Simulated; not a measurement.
Consider the cleavage of the Si–Al bond: `C[SiH](C)[AlH][Cl]` + silanol → `C[SiH](C)O[SiH3]` + `[AlH2][Cl]`.

Gas-phase electronic energies from the program, PBE0-D4/def2-TZVP geometries. CCSD(T)/CBS is the MP2 limit (def2-TZVPP, def2-QZVPP) plus CCSD(T) − MP2 in def2-TZVPP, frozen cores. This one scheme is used for every species. DFT in def2-TZVPP. B3LYP here is the variant with VWN-RPA as its local correlation; programs differ in this. Each species was taken in one conformer, which may not be the lowest.

`C[SiH](C)[AlH][Cl]`:

Cartesian coordinates in Å:
```
C 0.453 -1.306 1.097
Si 0.413 -0.049 -0.300
C -0.941 -0.468 -1.540
Al 0.199 2.233 0.576
Cl 0.664 2.518 2.619
H 1.241 -1.068 1.815
H 0.636 -2.311 0.708
H -0.496 -1.318 1.637
H 1.726 -0.101 -1.021
H -1.926 -0.454 -1.068
H -0.781 -1.467 -1.954
H -0.955 0.242 -2.370
H -0.233 3.548 -0.198
```

`O[SiH3]`:

Z-matrix (Å, degrees):
```
Si
O 1 1.648
H 1 1.489 2 111.7
H 1 1.489 2 111.7 3 120.9
H 1 1.481 2 105.9 3 -119.6
H 2 0.957 1 117.9 3 -60.5
```

`C[SiH](C)O[SiH3]`:

Z-matrix (Å, degrees):
```
C
Si 1 1.859
H 1 1.093 2 110.8
H 1 1.092 2 110.9 3 -119.9
H 1 1.093 2 110.8 3 120.0
C 2 1.863 1 111.8 3 -60.7
O 2 1.646 1 107.9 3 178.6
H 2 1.493 1 109.9 3 60.8
H 6 1.093 2 111.0 1 -58.6
H 6 1.093 2 111.2 1 -178.9
H 6 1.093 2 110.7 1 61.3
Si 7 1.630 2 145.2 1 -166.7
H 12 1.484 7 108.5 2 177.2
H 12 1.488 7 110.6 2 -63.1
H 12 1.488 7 110.6 2 57.2
```

`[AlH2][Cl]`:

```xyz
4

Al    0.120    0.101   -0.035
Cl   -1.448   -1.214    0.425
H     0.260    0.570   -1.532
H     1.068    0.543    1.142
```

```json
{"level": "B3LYP-D4", "ΔE (eV)": "-1.28"}
{"level": "ωB97X-V", "ΔE (eV)": "-1.26"}
{"level": "ωB97M-V", "ΔE (eV)": "-1.32"}
{"level": "PBE", "ΔE (eV)": "-0.96"}
{"level": "SCS-MP2/def2-TZVPP", "ΔE (eV)": "-1.35"}
{"level": "CCSD/def2-TZVPP", "ΔE (eV)": "-1.29"}
{"level": "SCS-MP2/def2-QZVPP", "ΔE (eV)": "-1.37"}
{"level": "HF/CBS(def2)", "ΔE (eV)": "-1.57"}
```

Q: What does CCSD(T)/CBS give? (An estimate is asked.)

A: the program gave: -1.26 eV. The listed levels differ from it by -0.02, 0.00, -0.06, 0.30, -0.09, -0.03, -0.11, -0.31 eV.

Largest T1 diagnostic among the species: 0.011.

From PBE to PBE0 (25 % exact exchange), in def2-TZVPP and without D4, ΔE moves by −0.10 eV. In def2-TZVPP, CCSD(T) changes the Hartree–Fock value by +0.28 eV (the triples alone add +0.04 eV) and MP2 changes it by +0.22 eV.

CCSD(T)/CBS has its own doubt, a few kJ/mol and more with outer-core shells, so smaller differences from it don't rank the levels.

Wall-clock times of runs on species here (4 to 15 atoms): B97M-V/def2-TZVPP single point (2 runs), 1.6 to 3.5 s each on 2 to 4 threads; CCSD(T)/def2-QZVPP single point, 4.3 s on 4 threads; wB97X-V/def2-TZVPP single point (4 runs), 1.4 to 12 s each on 2 to 4 threads, plus one NVIDIA H100 GPU for one of the runs; wB97M-V/def2-TZVPP single point (4 runs), 1.8 to 18 s each on 2 to 4 threads, plus one NVIDIA H100 GPU for one of the runs; MP2/def2-QZVPP single point (3 runs), 4.3 to 36 s each on 2 to 4 threads, plus one NVIDIA H100 GPU for one of the runs; PBE0-D4/def2-TZVP relaxation (4 runs), 1.8 to 96 s each on 2 to 4 threads, plus one NVIDIA H100 GPU for one of the runs. They ran on AMD EPYC 7R13 or Arm Neoverse V1 (where recorded). Some hosts and some GPUs were shared, and the program was a development build.
